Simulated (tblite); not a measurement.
A geometry optimisation, step by step.

C₆H₉BrSi.
Numbering: `[CH:1]#[C:2][C@@H:3]1[CH2:4][CH2:5][SiH2:6][C@H:7]1[Br:8]` (hydrogens: H9 on C1; H10 on C3; H11, H12 on C4; H13, H14 on C5; H15, H16 on Si6; H17 on C7)

Computed with GFN2-xTB (tblite), gas phase: L-BFGS steps from a force-field or distance-geometry start until the largest atomic force falls under 0.01 eV/Å. 6 of its 135 geometries are shown.

Step 0: E = -629.9560 eV, largest atomic force 4.755 eV/Å
```
atom  x, y, z in Å  |  force x, y, z in eV/Å
C1      2.687   -1.204   -0.482   -1.837   0.624   0.952
C2      1.648   -0.882    0.067    1.824  -0.604  -0.537
C3      0.405   -0.487    0.764    3.181  -0.178   0.951
C4     -0.708   -1.016   -0.008   -1.948  -4.313  -0.457
C5     -1.698   -0.050   -0.486   -0.895   2.187  -0.632
Si6    -0.575    1.438   -0.727   -0.086   0.795  -0.723
C7      0.435    1.010    0.809    0.147   0.631  -0.525
Br8    -0.502    1.619    2.375   -0.162   0.437   0.484
H9      3.577   -1.471   -0.984   -0.234   0.049   0.109
H10     0.469   -0.889    1.794   -0.038  -0.066  -0.281
H11    -0.313   -1.583   -0.893   -0.284   0.255   0.641
H12    -1.274   -1.778    0.626    0.688   0.362  -0.668
H13    -2.208   -0.303   -1.425   -0.077  -0.264   0.662
H14    -2.401    0.234    0.310   -0.238  -0.381  -0.389
H15     0.251    1.256   -1.919    0.093   0.101  -0.037
H16    -1.247    2.710   -0.625   -0.061   0.350   0.018
H17     1.449    1.410    0.794   -0.072   0.015   0.431
```

Step 27: E = -630.5079 eV, largest atomic force 0.028 eV/Å
```
atom  x, y, z in Å  |  force x, y, z in eV/Å
C1      2.713   -1.210   -0.482    0.006  -0.005   0.007
C2      1.704   -0.921    0.093    0.006  -0.007  -0.024
C3      0.475   -0.525    0.756    0.015   0.011   0.002
C4     -0.748   -1.115   -0.001    0.013   0.017   0.018
C5     -1.695   -0.013   -0.492    0.014   0.019  -0.013
Si6    -0.586    1.503   -0.776    0.007   0.019  -0.009
C7      0.436    1.005    0.761   -0.007   0.015  -0.005
Br8    -0.543    1.663    2.344   -0.003   0.008   0.010
H9      3.599   -1.487   -0.970    0.006  -0.006  -0.002
H10     0.510   -0.908    1.782   -0.010  -0.016  -0.001
H11    -0.374   -1.677   -0.860   -0.025   0.002   0.003
H12    -1.281   -1.818    0.641    0.004   0.000   0.011
H13    -2.250   -0.350   -1.365    0.000  -0.008  -0.002
H14    -2.431    0.217    0.282   -0.005  -0.018  -0.018
H15     0.249    1.415   -1.977   -0.019   0.000   0.021
H16    -1.216    2.808   -0.608   -0.004  -0.020  -0.001
H17     1.434    1.426    0.861    0.002  -0.013   0.004
```

Step 54: E = -630.5103 eV, largest atomic force 0.022 eV/Å
```
atom  x, y, z in Å  |  force x, y, z in eV/Å
C1      2.720   -1.227   -0.488    0.007   0.001  -0.011
C2      1.705   -0.916    0.065   -0.014   0.003   0.004
C3      0.486   -0.519    0.744   -0.011   0.009   0.017
C4     -0.754   -1.111    0.021   -0.009  -0.004  -0.007
C5     -1.687   -0.017   -0.518   -0.002   0.007  -0.002
Si6    -0.595    1.517   -0.765    0.010   0.002   0.002
C7      0.438    1.010    0.761    0.002   0.011  -0.006
Br8    -0.531    1.644    2.361   -0.009   0.008  -0.003
H9      3.606   -1.517   -0.968    0.009  -0.001  -0.017
H10     0.541   -0.907    1.768    0.006  -0.009   0.019
H11    -0.403   -1.724   -0.812    0.011  -0.010  -0.003
H12    -1.298   -1.770    0.700   -0.004  -0.004   0.006
H13    -2.198   -0.363   -1.413    0.002   0.003   0.000
H14    -2.461    0.204    0.219   -0.005   0.001  -0.003
H15     0.240    1.466   -1.967    0.001   0.001  -0.001
H16    -1.250    2.806   -0.575   -0.001  -0.010   0.001
H17     1.435    1.435    0.857    0.005  -0.006   0.007
```

Step 80: E = -630.6587 eV, largest atomic force 0.472 eV/Å
```
atom  x, y, z in Å  |  force x, y, z in eV/Å
C1      2.357   -1.185   -0.949   -0.238   0.156   0.338
C2      1.533   -0.873   -0.133    0.331  -0.177  -0.286
C3      0.514   -0.514    0.833   -0.077  -0.016   0.066
C4     -0.860   -1.029    0.382   -0.017   0.133  -0.112
C5     -1.330   -0.191   -0.819   -0.002  -0.006   0.107
Si6    -0.534    1.535   -0.642   -0.055  -0.068  -0.061
C7      0.446    1.008    0.911   -0.030   0.038   0.037
Br8    -0.611    1.532    2.489    0.049   0.029   0.078
H9      3.113   -1.448   -1.627   -0.050  -0.007  -0.018
H10     0.760   -0.946    1.809    0.141  -0.056   0.010
H11    -0.803   -2.093    0.138   -0.011   0.062  -0.036
H12    -1.557   -0.918    1.214   -0.046   0.043   0.013
H13    -0.992   -0.657   -1.740    0.000  -0.056  -0.116
H14    -2.418   -0.152   -0.856   -0.001  -0.057  -0.029
H15     0.417    1.864   -1.702    0.000   0.014  -0.061
H16    -1.470    2.624   -0.372    0.030  -0.023   0.029
H17     1.429    1.454    1.052   -0.026  -0.011   0.041
```

Step 107: E = -630.6782 eV, largest atomic force 0.030 eV/Å
```
atom  x, y, z in Å  |  force x, y, z in eV/Å
C1      2.353   -1.169   -0.927   -0.014   0.001   0.011
C2      1.508   -0.900   -0.124    0.004  -0.002  -0.006
C3      0.493   -0.526    0.843    0.005   0.005   0.007
C4     -0.893   -1.003    0.388   -0.006  -0.001   0.021
C5     -1.292   -0.216   -0.864    0.008  -0.006  -0.018
Si6    -0.561    1.528   -0.629   -0.009   0.004  -0.003
C7      0.458    1.000    0.909    0.006  -0.003  -0.012
Br8    -0.474    1.573    2.549    0.000   0.004   0.006
H9      3.093   -1.427   -1.624    0.015  -0.015  -0.017
H10     0.755   -0.968    1.813   -0.009   0.001  -0.001
H11    -0.885   -2.078    0.200    0.003  -0.004  -0.010
H12    -1.604   -0.810    1.195   -0.004   0.012  -0.009
H13    -0.854   -0.690   -1.744    0.000   0.012  -0.006
H14    -2.371   -0.227   -1.004    0.007  -0.016   0.024
H15     0.333    1.938   -1.712    0.012   0.007   0.003
H16    -1.523    2.567   -0.274   -0.018   0.003   0.000
H17     1.458    1.420    0.994    0.000  -0.001   0.010
```

Step 134: E = -630.6793 eV, largest atomic force 0.008 eV/Å
```
atom  x, y, z in Å  |  force x, y, z in eV/Å
C1      2.348   -1.198   -0.925   -0.001  -0.001  -0.004
C2      1.509   -0.905   -0.123    0.006   0.000   0.002
C3      0.495   -0.520    0.842    0.004  -0.001   0.000
C4     -0.888   -0.998    0.384    0.002   0.002   0.002
C5     -1.279   -0.216   -0.874    0.001  -0.003   0.007
Si6    -0.579    1.537   -0.620    0.001   0.003  -0.003
C7      0.460    1.007    0.905   -0.001  -0.002  -0.002
Br8    -0.449    1.579    2.559   -0.005   0.004   0.004
H9      3.082   -1.475   -1.621    0.001  -0.002   0.001
H10     0.754   -0.959    1.814   -0.001   0.000   0.000
H11    -0.882   -2.074    0.201    0.003   0.000  -0.003
H12    -1.604   -0.798    1.185   -0.003   0.004  -0.001
H13    -0.821   -0.680   -1.748    0.003  -0.001  -0.007
H14    -2.356   -0.246   -1.026   -0.007  -0.001   0.000
H15     0.309    1.986   -1.692   -0.005  -0.001   0.001
H16    -1.570    2.545   -0.251    0.005   0.000   0.004
H17     1.461    1.427    0.980   -0.001  -0.002  -0.001
```

Question: Summarise the path.

Answer: The energy falls by 0.7232 eV from step 0 to step 134; nine tenths of that is first reached at step 76. It rises by more than 0.2 meV at step 2. The largest force goes from 4.755 to 0.008 eV/Å. Among the bonds C3–C4 changes most, from 1.454 to 1.534 Å; the atoms move by 0.765 Å rms after alignment.

The cost below is that of the whole relaxation. The run took 2.7 s wall on one thread, Intel Xeon at 2.70 GHz (x86_64), shared host with 64 logical CPUs at a one-minute load of 62.
